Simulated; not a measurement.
Series GaCl2X: binding per atom (eV) at several levels, gas phase, relaxed structures. Core potentials for I in the def2 sets, no spin–orbit coupling. Binding counts from free atoms in the multiplicity of their measured ground term, without zero-point energy. A dash marks a value that wasn't run or was left out as unsound. The structures are stationary points that may keep the symmetry of their start. Correlated methods freeze inner cores and use unrestricted references for open shells.

```json
{"species": "GaCl2F", "state": "singlet", "geometry": "r2SCAN-D4/def2-SVP", "PBE-D4/def2-SVP": "3.20", "PBE-D4/def2-TZVP": "3.17", "r2SCAN-D4/def2-TZVP": "3.17", "PBE0-D4/def2-TZVP": "3.10", "MP2/def2-TZVP": "3.27", "CCSD(T)/def2-TZVPP": "3.07"}
{"species": "GaCl2Br (GaBrCl2)", "state": "singlet", "geometry": "B3LYP-D4/def2-SVP", "PBE-D4/def2-SVP": "2.80", "PBE-D4/def2-TZVP": "2.77", "r2SCAN-D4/def2-TZVP": "2.80", "PBE0-D4/def2-TZVP": "2.75", "MP2/def2-TZVP": "2.85", "CCSD(T)/def2-TZVPP": "2.69"}
{"species": "GaCl2(OH) (GaCl2OH)", "state": "singlet", "geometry": "PBE0-D4/def2-SVP", "PBE-D4/def2-SVP": "3.30", "PBE-D4/def2-TZVP": "3.29", "r2SCAN-D4/def2-TZVP": "3.28", "PBE0-D4/def2-TZVP": "3.21", "MP2/def2-TZVP": "3.32", "CCSD(T)/def2-TZVPP": "3.19"}
{"species": "GaCl2(CCH) (C2HCl2Ga)", "state": "singlet", "geometry": "r2SCAN-D4/def2-SVP", "PBE-D4/def2-SVP": "4.07", "PBE-D4/def2-TZVP": "4.03", "r2SCAN-D4/def2-TZVP": "3.95", "PBE0-D4/def2-TZVP": "3.94", "MP2/def2-TZVP": "4.01", "CCSD(T)/def2-TZVPP": "3.84"}
{"species": "GaCl2(NH2) (GaNCl2H2)", "state": "singlet", "geometry": "PBE0-D4/def2-SVP", "PBE-D4/def2-SVP": "3.21", "PBE-D4/def2-TZVP": "3.21", "r2SCAN-D4/def2-TZVP": "3.17", "PBE0-D4/def2-TZVP": "3.15", "MP2/def2-TZVP": "3.15", "CCSD(T)/def2-TZVPP": "3.09"}
{"species": "GaCl2(SiH3) (GaSiH3Cl2)", "state": "singlet", "geometry": "PBE-D4/def2-SVP", "PBE-D4/def2-SVP": "2.86", "PBE-D4/def2-TZVP": "2.85", "r2SCAN-D4/def2-TZVP": "2.89", "PBE0-D4/def2-TZVP": "2.84", "MP2/def2-TZVP": "2.81", "CCSD(T)/def2-TZVPP": "2.81"}
{"species": "GaCl2Me (CH3Cl2Ga)", "state": "singlet", "geometry": "r2SCAN-D4/def2-SVP", "PBE-D4/def2-SVP": "3.46", "PBE-D4/def2-TZVP": "3.44", "r2SCAN-D4/def2-TZVP": "3.44", "PBE0-D4/def2-TZVP": "3.41", "MP2/def2-TZVP": "3.39", "CCSD(T)/def2-TZVPP": "3.35"}
{"species": "GaCl2(tBu) (C4H9Cl2Ga)", "state": "singlet", "geometry": "PBE0-D4/def2-SVP", "PBE-D4/def2-SVP": "3.97", "PBE-D4/def2-TZVP": "3.94", "r2SCAN-D4/def2-TZVP": "3.89", "PBE0-D4/def2-TZVP": "3.90", "MP2/def2-TZVP": "3.82", "CCSD(T)/def2-TZVPP": "–"}
```

(1) Estimate the rows for GaCl2H (GaHCl2) (singlet, PBE-D4/def2-TZVP geometry); GaCl2I (GaICl2) (singlet, PBE0-D4/def2-SVP geometry); GaCl2(CN) (GaCNCl2) (singlet, PBE-D4/def2-SVP geometry).

(1) 
```json
{"species": "GaCl2H (GaHCl2)", "state": "singlet", "geometry": "PBE-D4/def2-TZVP", "PBE-D4/def2-SVP": "2.67", "PBE-D4/def2-TZVP": "2.66", "r2SCAN-D4/def2-TZVP": "2.70", "PBE0-D4/def2-TZVP": "2.64", "MP2/def2-TZVP": "2.68", "CCSD(T)/def2-TZVPP": "2.62"}
{"species": "GaCl2I (GaICl2)", "state": "singlet", "geometry": "PBE0-D4/def2-SVP", "PBE-D4/def2-SVP": "2.66", "PBE-D4/def2-TZVP": "2.64", "r2SCAN-D4/def2-TZVP": "2.66", "PBE0-D4/def2-TZVP": "2.62", "MP2/def2-TZVP": "2.72", "CCSD(T)/def2-TZVPP": "2.56"}
{"species": "GaCl2(CN) (GaCNCl2)", "state": "singlet", "geometry": "PBE-D4/def2-SVP", "PBE-D4/def2-SVP": "4.09", "PBE-D4/def2-TZVP": "4.06", "r2SCAN-D4/def2-TZVP": "3.91", "PBE0-D4/def2-TZVP": "3.91", "MP2/def2-TZVP": "4.02", "CCSD(T)/def2-TZVPP": "3.79"}
```

Cost: 143 timed runs behind this (inputs of 4 to 16 atoms) took 0.4 s to 2.2 min of wall time each (median 5.5 s), on 4 threads of various Arm Neoverse and Intel Xeon processors. Among them: PBE-D4/def2-SVP single point (12 runs, 4 to 16 atoms), 0.4 to 8 s each; PBE-D4/def2-TZVP relaxation (4 atoms), 2.1 s; PBE-D4/def2-SVP relaxation (2 runs, 5 to 7 atoms), 3 to 4 s each; PBE0-D4/def2-TZVP single point (33 runs, 4 to 16 atoms), 1.4 to 91 s each; r2SCAN-D4/def2-TZVP single point (32 runs, 4 to 16 atoms), 1.4 to 38 s each; CCSD(T)/def2-TZVPP single point (12 runs, 4 to 7 atoms), 3.4 s to 2.2 min each. Launch command of the longest: `dft run in.yaml --threads 4 --pin off --events-out ev --progress --plain --max-ram 3916MiB`. This isn't a like-for-like benchmark. The hosts were shared with other jobs. The program was a development build.
